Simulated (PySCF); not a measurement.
Predicted microwave data (CAM-B3LYP/def2-SVPD in PySCF (dipole) on a GFN2-xTB geometry, gas phase) for one isomer of C3H7NO2Si:

```
Rotational constants : A = 6311, B = 1103, C = 964.8 MHz
Dipole components    : |μa| = 2.05 D, |μb| = 1.55 D, |μc| = 0.99 D
Inertial defect      : -14.30 u·Å²
κ                    : -0.95
```

Question: Which candidate fits, each taken in the one conformer that was computed?
A. `[CH2:1]=[N:2][SiH2:3][O:4][C:5]([CH3:6])=[O:7]` with C1–N2–Si3–O4 -136°, N2–Si3–O4–C5 -167°, Si3–O4–C5–C6 178°
B. `[CH3:1][C:2](=[O:3])[O:4]/[CH:5]=[N:6]/[SiH3:7]` with C1–C2–O4–C5 176°, C2–O4–C5–N6 -6°
C. `[CH2:1]=[N:2][C:3](=[CH2:4])[O:5][SiH2:6][OH:7]` with C1–N2–C3–C4 43°, N2–C3–O5–Si6 -4°, C3–O5–Si6–O7 179°, O5–Si6–O7–H 179°

Answer: A. It is C=N[SiH2]OC(C)=O, a near-prolate asymmetric top, point group C1. The candidates at the same level (rigid rotor, commonest isotopes):

```tsv
SMILES	A (MHz)	B (MHz)	C (MHz)	μa (D)	μb (D)	μc (D)	Δ (u·Å²)	point group	rotor
C=N[SiH2]OC(C)=O	6311	1103	964.8	2.05	1.55	0.99	-14.30	C1	near-prolate asymmetric top
CC(=O)O/C=N/[SiH3]	7273	986.2	883.7	1.03	2.69	0.05	-10.07	C1	near-prolate asymmetric top
C=NC(=C)O[SiH2]O	4959	1308	1064	0.90	2.00	0.45	-13.16	C1	asymmetric top
```

`CC(=O)O/C=N/[SiH3]` has A 15 % too high; `C=NC(=C)O[SiH2]O` has A 21 % too low. No structure here is proved a minimum.

Cost: 3 timed runs behind this (TDDFT CAM-B3LYP/def2-SVPD; inputs of 14 atoms) took 27 to 48 s of wall time each, on one thread of Arm Neoverse V1 or Intel Xeon 6975P-C (where recorded). Some hosts were shared with other jobs.
